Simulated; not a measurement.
**Energy profile**

The step: C₂H₇AlO ([CH3][Al]([CH3])[OH]) + HF + HF → CH₄AlFO ([CH3][Al]([OH])[F]) + CH₄ + HF; bonds formed: C2–H7, H5–F8; dative contacts that become bonds: Al1–F6; bonds broken: Al1–C2, H5–F6, H7–F8 (atoms numbered as in the saddle structure below).

Al1  (-0.341, 0.374, -0.189)
C2  (1.540, -0.322, 0.183)
C3  (-1.220, -0.589, -1.634)
O4  (-0.269, 2.074, -0.054)
H5  (-0.617, -0.164, 2.099)
F6  (-1.333, -0.152, 1.367)
H7  (1.008, -0.123, 1.653)
F8  (0.588, -0.149, 2.610)
H9  (2.372, -0.072, 0.854)
H10  (1.851, 0.204, -0.732)
H11  (1.600, -1.393, -0.021)
H12  (-0.717, -0.420, -2.591)
H13  (-2.259, -0.268, -1.759)
H14  (-1.236, -1.669, -1.461)
H15  (-0.966, 2.668, -0.324)
(Å)

Electronic energies by CCSD(T) at an estimated basis limit (MP2 extrapolated from triple and quadruple zeta, plus CCSD(T) − MP2 in triple zeta), on PBE0-D4/def2-TZVP structures; C2H9AlF2O, singlet; no counterpoise correction. Program: an electronic-structure code. Basis: def2-TZVPP and def2-QZVPP. Cores are frozen in the correlated methods. Extrapolation: Hartree–Fock as exp(−7.88 √X), correlation as X^−2.97.

**Question.** Give the profile in kcal/mol, counted from the separated reactants. (Judge from chemistry; the value comes from the calculation.)

**Answer.** Computed:
| point | kcal/mol |
| --- | --- |
| separated: C2H7AlO (linked as [CH3][Al]([CH3])[OH]; Al1, C2, C3, O4, H9, H10, H11, H12, H13, H14, H15; singlet) + HF (H5, F6; singlet) + HF (H7, F8; singlet) | 0.00 |
| start structure | -18.22 |
| saddle | -14.89 |
| end structure | -57.80 |
| separated: CH4AlFO (linked as [CH3][Al]([OH])[F]; Al1, C3, O4, F6, H12, H13, H14, H15; singlet) + CH4 (C2, H7, H9, H10, H11; singlet) + HF (H5, F8; singlet) | -47.42 |
The saddle lies below the separated reactants: the barrier is submerged.

The T1 diagnostic stays at or below 0.012.

For scale, one of the runs: CCSD(T)/def2-TZVPP, 323 basis functions, launched by `dft run in.yaml --threads 4 --pin off --events-out ev --progress --plain --max-ram 46080MiB --backend cuda --devices 0, --max-vram 37GiB`. The run took 8 s on 4 CPU threads of an AMD EPYC 7R13 and a share of one NVIDIA H100 (shared host), with 0.87 GiB of host memory at its peak.
